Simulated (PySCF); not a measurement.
H2BO2, charge +1, singlet, at a GFN2-xTB geometry (a state made from the parent by changing its charge).

Input for PySCF:
```python
from pyscf import gto, scf, dft, solvent

mol = gto.M(
    atom='''
O     1.147163    0.089377   -0.415317
B    -0.000000    0.000000    0.000000
O    -1.147163   -0.089377    0.415317
H     2.036317    0.176724   -0.753931
H    -2.036317   -0.176724    0.753931
''',
    basis='def2-svp',
    charge=1,
    spin=0,
    verbose=4,
)

mf = dft.RKS(mol)
mf.xc = 'b3lyp'
mf = mf.PCM()
mf.with_solvent.method = 'IEF-PCM'
mf.with_solvent.eps = 35.688
mf.with_solvent.lebedev_order = 41
mf.kernel()
```

Task: What does this run give for the total energy, number of basis functions, nuclear repulsion energy, HOMO energy, Mulliken (on the basis functions themselves) charges in atom order?

Result: 
| Quantity | Value |
|---|---|
| total energy | -176.2564 Eh |
| number of basis functions | 52 |
| nuclear repulsion energy | 62.3502 Eh |
| HOMO energy | -11.95 eV |
| Mulliken (on the basis functions themselves) charges in atom order | O1 0.11, B2 0.22, O3 0.11, H4 0.29, H5 0.29 |
